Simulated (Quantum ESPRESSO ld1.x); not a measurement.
Results of a calculation; reference values are marked as such.
All-electron atom: Pa2+ in [Rn] 5f2 6d1 (the NIST ground configuration).

Code: ld1.x of Quantum ESPRESSO 7.5. Model: Dirac Kohn-Sham, PW91, spin-unpolarised, spherical densities, point nucleus; open shells are shared between the two j in proportion to 2j + 1.

Energy parts (eV):
total: -742968
kinetic: 906459
electron-nucleus: -1913154
Hartree: 276546
exchange-correlation: -12819

Orbitals (lengths in bohr, moments of r in powers of bohr; r(90%) holds 90 % of the orbital's charge):
| orbital | occ. | eigenvalue (eV) | <r^4> | <1/r> | r(90%) | <r> |
|---|---|---|---|---|---|---|
| 1s1/2 | 2 | -112815 | 2.070e-07 | 120.7 | 0.0256 | 0.01386 |
| 2s1/2 | 2 | -20991.0 | 0.00002827 | 30.41 | 0.0908 | 0.05744 |
| 2p1/2 | 2 | -20229.8 | 0.00001625 | 30.30 | 0.0788 | 0.04659 |
| 2p3/2 | 4 | -16601.3 | 0.00003016 | 22.50 | 0.0922 | 0.05669 |
| 3s1/2 | 2 | -5287.28 | 0.001007 | 11.07 | 0.221 | 0.1495 |
| 3p1/2 | 2 | -4942.43 | 0.0008568 | 10.96 | 0.213 | 0.1406 |
| 3p3/2 | 4 | -4108.82 | 0.001345 | 8.903 | 0.238 | 0.1588 |
| 3d3/2 | 4 | -3562.41 | 0.0008546 | 8.806 | 0.213 | 0.1370 |
| 3d5/2 | 6 | -3392.41 | 0.0009730 | 8.386 | 0.220 | 0.1424 |
| 4s1/2 | 2 | -1346.28 | 0.02060 | 4.739 | 0.466 | 0.3256 |
| 4p1/2 | 2 | -1191.65 | 0.02107 | 4.625 | 0.470 | 0.3242 |
| 4p3/2 | 4 | -975.554 | 0.03183 | 3.916 | 0.521 | 0.3605 |
| 4d3/2 | 4 | -729.174 | 0.03371 | 3.735 | 0.531 | 0.3579 |
| 4d5/2 | 6 | -689.341 | 0.03782 | 3.588 | 0.546 | 0.3688 |
| 4f5/2 | 6 | -365.865 | 0.04149 | 3.315 | 0.559 | 0.3597 |
| 4f7/2 | 8 | -355.598 | 0.04389 | 3.260 | 0.567 | 0.3651 |
| 5s1/2 | 2 | -306.174 | 0.3810 | 2.091 | 0.964 | 0.6825 |
| 5p1/2 | 2 | -246.816 | 0.4625 | 1.977 | 1.01 | 0.7116 |
| 5p3/2 | 4 | -196.511 | 0.7060 | 1.717 | 1.13 | 0.7909 |
| 5d3/2 | 4 | -109.906 | 1.238 | 1.491 | 1.30 | 0.8914 |
| 5d5/2 | 6 | -102.494 | 1.407 | 1.437 | 1.34 | 0.9199 |
| 6s1/2 | 2 | -58.3370 | 9.304 | 0.8796 | 2.15 | 1.511 |
| 6p1/2 | 2 | -41.3788 | 15.14 | 0.7773 | 2.43 | 1.690 |
| 6p3/2 | 4 | -33.1390 | 25.08 | 0.6719 | 2.76 | 1.916 |
| 5f5/2 | 0.857143 | -15.3995 | 18.17 | 0.8803 | 2.49 | 1.524 |
| 5f7/2 | 1.14286 | -14.6763 | 20.71 | 0.8567 | 2.57 | 1.568 |
| 7s1/2 | 0 | -14.6612 | 302.0 | 0.3506 | 5.16 | 3.616 |
| 6d3/2 | 0.4 | -14.4077 | 121.8 | 0.4609 | 4.12 | 2.752 |
| 6d5/2 | 0.6 | -13.7654 | 141.4 | 0.4423 | 4.28 | 2.860 |
| 7p1/2 | 0 | -10.9997 | 581.1 | 0.2938 | 6.07 | 4.273 |
| 7p3/2 | 0 | -9.8080 | 835.2 | 0.2647 | 6.61 | 4.708 |

The highest occupied level is 6d5/2 at -13.765 eV. The configuration is held as typed, so some empty levels lie below it. The density falls to 0.001 e/bohr^3 at r = 4.11 bohr. For comparison, the ionisation energy in NIST's Atomic Spectra Database is 18.6 eV (semi-empirical). In exact Kohn-Sham theory the highest level is minus the ionisation energy, but local and semilocal functionals leave it too shallow, through self-interaction and a potential that decays too fast; potentials with the right tail come closer.

Beside tabulated values, note that spin-unpolarised runs miss the spin-polarisation part of the exchange energy of open shells.

Run time: the calculation behind this took 0.93 s (wall time) on one thread (processor not recorded).
